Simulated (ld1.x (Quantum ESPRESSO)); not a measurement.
**Zn: ultrasoft pseudisation with PBEsol, scalar-relativistic reference atom.**

ld1.x (Quantum ESPRESSO) 7.5 was run on this input:

```
&input
   title='Zn', zed=30., rel=1, dft='PBESOL', iswitch=3,
   config='[Ar] 3d10 4s1.75 4p0.25 4f-2',
   nld=4, rlderiv=3.20, eminld=-3.0, emaxld=5.0, deld=0.02
 /
 &inputp
   pseudotype=3, tm=.true., lloc=-1, rcloc=1.30,
   nlcc=.true., rcore=0.80,
   file_pseudopw='Zn.UPF', file_wfcaegen='ae.wfc', file_wfcncgen='nc.wfc', file_beta='beta', file_chi='chi', file_wfcusgen='us.wfc'
 /
8
4S  1  0   1.75   0.00  1.50  1.65  0.0
4S  1  0   0.00   1.90  1.50  1.65  0.0
4P  2  1   0.25   0.00  2.25  2.95  0.0
4P  2  1   0.00   1.20  2.25  2.95  0.0
3D  3  2  10.00   0.00  1.00  1.40  0.0
3D  3  2   0.00   1.55  1.00  1.40  0.0
4F  4  3  -2.00   0.25  2.75  2.90  0.0
4F  4  3  -2.00   0.90  2.75  2.90  0.0
 &test
   configts(1)='3d10 4s1.75 4p0.25'
 /
```

Command:

```bash
ld1.x < Zn.in > Zn.out
```

Resulting log (shortened: banner, matrices, multipoles, cross overlaps and the repeated all-electron block are left out):

```
[... start of the log left out ...]
       Setting wfc to zero for this iteration
       (This warning will only be printed once per wavefunction)

       Zero norm: self consistency problem; state:  2 (l=  0, j=0.0)

     ------------------- End of pseudopotential generation -------------------

     Computing logarithmic derivative in   3.21418

       Warning: n=3, l=2 expected 0 nodes, found 1
       Setting wfc to zero for this iteration
       (This warning will only be printed once per wavefunction)

       Zero norm: self consistency problem; state:  1 (l=  2, j=0.0)
       Zero norm: self consistency problem; state:  2 (l=  0, j=0.0)
       Zero norm: self consistency problem; state:  1 (l=  2, j=0.0)
       Zero norm: self consistency problem; state:  2 (l=  0, j=0.0)

       Warning: n=2, l=1 expected 0 nodes, found 1
       Setting wfc to zero for this iteration
       (This warning will only be printed once per wavefunction)

       Zero norm: self consistency problem; state:  3 (l=  1, j=0.0)
       Zero norm: self consistency problem; state:  1 (l=  2, j=0.0)
       Zero norm: self consistency problem; state:  2 (l=  0, j=0.0)
       Zero norm: self consistency problem; state:  3 (l=  1, j=0.0)
       Zero norm: self consistency problem; state:  1 (l=  2, j=0.0)
       Zero norm: self consistency problem; state:  2 (l=  0, j=0.0)
       Zero norm: self consistency problem; state:  3 (l=  1, j=0.0)

 %%%%%%%%%%%%%%%%%%%%%%%%%%%%%%%%%%%%%%%%%%%%%%%%%%%%%%%%%%%%%%%%%%%%%%%%%%%%%%
     Error in routine run_pseudo (1):
     Errors in PS-KS equation
 %%%%%%%%%%%%%%%%%%%%%%%%%%%%%%%%%%%%%%%%%%%%%%%%%%%%%%%%%%%%%%%%%%%%%%%%%%%%%%

     stopping ...
```

The run stopped because the pseudo-atom solver did not find the valence states with the expected number of nodes, which is the usual sign of a ghost state.

The run took about 0.59 s on one core of a shared server CPU.
